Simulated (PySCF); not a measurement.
**Electric field gradients and quadrupole coupling constants**

Species: 3-methylbenzaldehyde, C8H8O.
Structure used (GFN2-xTB), in Å, numbered top down from 1:
```xyz
17
C8H8O angstrom
C     -2.3242   -1.0133   -0.0348
C     -1.0484   -0.2280   -0.0535
C     -1.0611    1.1335   -0.3438
C      0.1129    1.8683   -0.3796
C      1.3221    1.2529   -0.1239
C      1.3561   -0.1113    0.1671
C      2.6365   -0.7713    0.4405
O      3.7148   -0.2336    0.4422
C      0.1689   -0.8407    0.1990
H     -2.2309   -1.8942    0.5956
H     -3.1472   -0.4028    0.3294
H     -2.5737   -1.3437   -1.0437
H     -2.0049    1.6219   -0.5411
H      0.0784    2.9236   -0.6058
H      2.2503    1.8034   -0.1413
H      2.5418   -1.8555    0.6567
H      0.2016   -1.8974    0.4271
```

Field gradients from the PBE0/pcSseg-1 density (PySCF, non-relativistic), principal values in atomic units, ordered |Vxx| ≤ |Vyy| ≤ |Vzz|:

| atom | Vxx | Vyy | Vzz |
| --- | --- | --- | --- |
| O8 | 0.4867 | 1.4979 | -1.9846 |

Problem. Find the asymmetry η = (Vxx − Vyy)/Vzz and the couplings χ = eQV/h (234.96 MHz × Q in barn × V in au), with Q(17O) = −0.0256 b.

Solution. 
```csv
atom,environment,nucleus,η,χzz (MHz),χxx (MHz),χyy (MHz)
O8,aldehyde oxygen,17O,0.51,11.94,-2.93,-9.01
```

Problem. What is Vzz at O8 in SI units (1 au = 9.71736 × 10²¹ V/m²)?

Solution. -1.9846 au = -19.285 × 10²¹ V/m².

Problem. And the gradient at the other heavy atoms, for which no coupling is worked out here?

Solution. 
```csv
atom,environment,Vzz (au),η
C1,benzylic-type carbon,0.071,0.20
C2,substituted aromatic carbon,0.327,0.26
C3,aromatic CH carbon,0.338,0.20
C4,aromatic CH carbon,0.337,0.14
C5,aromatic CH carbon,0.372,0.07
C6,substituted aromatic carbon,0.292,0.23
C7,aldehyde carbon,0.534,0.00
C9,aromatic CH carbon,0.327,0.22
```

Were the hydrogens deuterons (Q(2H) = 0.00286 b), χzz would run from 179 kHz (H16) to 219 kHz (H14).

The structure is a single GFN2-xTB conformer in the gas phase; no vibrational or solvent corrections. GFN2-xTB bond lengths can be off by several hundredths of an ångström, more for odd bonds, and the gradients follow them. A larger basis could move these couplings by a tenth or more.

The run behind these numbers computed NMR shieldings as well. On an Intel Xeon at 2.50 GHz with one thread, no GPU, shared host with 64 logical CPUs at a one-minute load of 59, this took 2.8 min wall, 71 s CPU and 0.93 GiB of memory at its peak.
